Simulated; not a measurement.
Task: The mean radii <r> (bohr) of the occupied orbitals of an atom or ion are listed with their occupations. All-electron calculation, scalar-relativistic Kohn-Sham, BLYP, spin-polarised, spherical densities, finite nucleus; Fermi nuclear charge, rms radius of each element as measured or else 0.836 A^(1/3) + 0.57 fm. Program: a radial shooting solver on a logarithmic mesh with Libxc functionals.

| orbital | occ. | <r> |
|---|---|---|
| 1s down | 1 | 0.01051 |
| 1s up | 1 | 0.01051 |
| 2s up | 1 | 0.04408 |
| 2s down | 1 | 0.04408 |
| 2p up | 3 | 0.04358 |
| 2p down | 3 | 0.04358 |
| 3s up | 1 | 0.1147 |
| 3s down | 1 | 0.1147 |
| 3p up | 3 | 0.1231 |
| 3p down | 3 | 0.1231 |
| 3d up | 5 | 0.1133 |
| 3d down | 5 | 0.1133 |
| 4s up | 1 | 0.2449 |
| 4s down | 1 | 0.2449 |
| 4p up | 3 | 0.2720 |
| 4p down | 3 | 0.2720 |
| 4d up | 5 | 0.2808 |
| 4d down | 5 | 0.2808 |
| 4f up | 7 | 0.2679 |
| 4f down | 7 | 0.2679 |
| 5s up | 1 | 0.4873 |
| 5s down | 1 | 0.4873 |
| 5p up | 3 | 0.5600 |
| 5p down | 3 | 0.5600 |
| 5d up | 5 | 0.6366 |
| 5d down | 5 | 0.6365 |
| 6s up | 1 | 1.019 |
| 6s down | 1 | 1.016 |
| 6p up | 3 | 1.261 |
| 6p down | 3 | 1.255 |
| 5f up | 7 | 0.7963 |
| 5f down | 7 | 0.7932 |
| 6d up | 2 | 1.693 |
| 6f up | 2 | 2.965 |

Name the element and its charge. Open shells, if any, are filled with parallel spins first.

Result: Z = 108, hassium, charge +4: Hs4+ in [Rn] 5f14 6d2 6f2. The 1s radius gives Z: for a bare nucleus <r> = (2 gamma + 1)/(2Z) with gamma = sqrt(1 - (Z/c)^2), 0.01033 bohr for Z = 108, and screening makes it slightly larger (0.01051 here). The occupations add up to 104, and the charge is Z minus that.

The run behind this took 0.39 s of wall time on one thread (processor not recorded).
